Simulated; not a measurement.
A set of 12 reactions (hydrolysis), with CCSD(T)/CBS values in kJ/mol:

```csv
reaction,ΔE
`C[SiH2]C(N)O` + H₂O → `C[SiH2]C(O)O` + NH₃,6.2
`CC(Br)CCBr` + H₂O → `CC(O)Br` + `CCBr`,45.0
`O[Si](F)([SiH3])I` + H₂O → `O[Si](O)(F)[SiH3]` + HI,-18.8
`N=[CH][GaH][CH2]N` + H₂O → `N=[CH][GaH][OH]` + CH₃NH₂,-94.0
`O[SiH]([SiH3])[SiH2]S` + H₂O → `O[SiH2][SiH](O)[SiH3]` + H₂S,-15.7
`[NH2][Ga]([NH2])[O][SiH3]` + H₂O → `[NH2][Ga]([NH2])[OH]` + `O[SiH3]`,24.9
`C=N[SiH2][SeH]` + H₂O → `O[SiH2][SeH]` + `C=N`,-44.6
`C[SiH](O)[AlH][OH]` + H₂O → `C[SiH](O)O` + `[OH][AlH2]`,-129.1
`N=[CH][GaH][CH2]N` + H₂O → `N[CH2][GaH][OH]` + `C=N`,-85.2
`[NH2][Nb]([NH2])(=[S])[Cl]` + H₂O → `[NH2][Nb]([OH])(=[S])[Cl]` + NH₃,-43.1
`[AlH2][NH][SiH2]CCl` + H₂O → `O[SiH2]CCl` + `[NH2][AlH2]`,-20.5
`[AlH2][NH][SiH2]CCl` + H₂O → `O[SiH2][NH][AlH2]` + `CCl`,-93.2
```

Isolated molecules relaxed with PBE0-D4/def2-TZVP; ΔE leaves out vibrations. CCSD(T)/CBS adds triple-zeta CCSD(T) − MP2 to the extrapolated MP2 energy (def2 sets, frozen cores). This one scheme is used for every species. DFT in def2-TZVPP. B3LYP here is the variant with VWN-RPA as its local correlation; programs differ in this. Elements past krypton have def2 core potentials. For Br, Ga, I, Nb, Se outer-core shells are correlated without core-valence functions, which leaves a few kJ/mol of doubt a bond. Scalar relativity is left out up to krypton. One conformer a species, not always the lowest. Close contacts that the SMILES don't draw, and that count in the energies: Cl···Al 2.61 Å in `[AlH2][NH][SiH2]CCl`.

(1) Give the mean, mean absolute and largest difference (level minus CCSD(T)/CBS, kJ/mol) for: r2SCAN-D4, PBE0-D4, B3LYP-D4, ωB97X-V, ωB97M-V, r2SCAN, MP2/def2-TZVPP, CCSD/def2-TZVPP, HF/def2-QZVPP, MP2/def2-QZVPP, SCS-MP2/def2-QZVPP, HF/CBS(def2), MP2/CBS(def2), CCSD/CBS(def2). (Estimate.)

The largest T1 diagnostic in the set is 0.023, for `[NH2][Nb]([OH])(=[S])[Cl]` (customary mark 0.02).

CCSD(T)/CBS is a level of theory with its own doubt, and the functionals carry their triple-zeta basis error, so these figures describe this set and don't rank the functionals.

## Answers

(1) Computed: 
```csv
level,mean,mean absolute,largest
r2SCAN-D4,-5.7,5.7,-22.5
PBE0-D4,1.6,5.4,-14.7
B3LYP-D4,-5.5,5.5,-19.5
ωB97X-V,-6.4,6.4,-15.4
ωB97M-V,-5.3,5.3,-12.8
r2SCAN,-7.1,7.1,-25.5
MP2/def2-TZVPP,-1.8,2.9,-10.4
CCSD/def2-TZVPP,-6.2,6.2,-15.0
HF/def2-QZVPP,-20.2,20.2,-40.4
MP2/def2-QZVPP,0.4,3.2,-9.1
SCS-MP2/def2-QZVPP,-4.6,4.6,-11.1
HF/CBS(def2),-20.2,20.3,-40.5
MP2/CBS(def2),2.1,3.7,10.4
CCSD/CBS(def2),-2.3,2.3,-6.0
```

Wall-clock times of runs on species here (2 to 14 atoms): PBE0-D4/def2-TZVPP single point (33 runs), 0.2 to 8 s each on 2 to 4 threads, plus one NVIDIA H100 GPU for one of the runs; B97M-V/def2-TZVPP single point (30 runs), 0.55 to 14 s each on 2 to 4 threads, plus one NVIDIA H100 GPU for one of the runs; PBE0-D4/def2-TZVP relaxation (33 runs), 0.6 s to 2.4 min each on 2 to 4 threads, plus one NVIDIA H100 GPU for one of the runs; PBE0-D4/def2-TZVP vibrational analysis (30 runs), 0.8 s to 5.3 min each on 2 to 4 threads, plus one NVIDIA H100 GPU for one of the runs. They ran on various AMD EPYC, Arm Neoverse and Intel Xeon processors (where recorded). Some hosts and some GPUs were shared, and the program was a development build.
